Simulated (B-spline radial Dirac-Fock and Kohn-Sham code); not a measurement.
## Diagram lines of Ds⁹⁶⁺

System: Ds⁹⁶⁺, configuration 1s2 2s2 2p6 3s2 3p2 (predicted ground configuration).

Method: Dirac-Fock energy differences between relaxed states, corrected for Breit and QED terms. Computed with an atomic code on a B-spline grid. A line energy is the difference of two single-hole energies; the list is a selection of electric-dipole transitions between resolved j subshells. The model has no electron correlation.

```
line  energy (keV)  wavelength (Å)
 Kα1       156.238        0.079356
 Kα2       146.364        0.084709
  Lη        27.385         0.45274
  Lℓ        17.512         0.70801
```
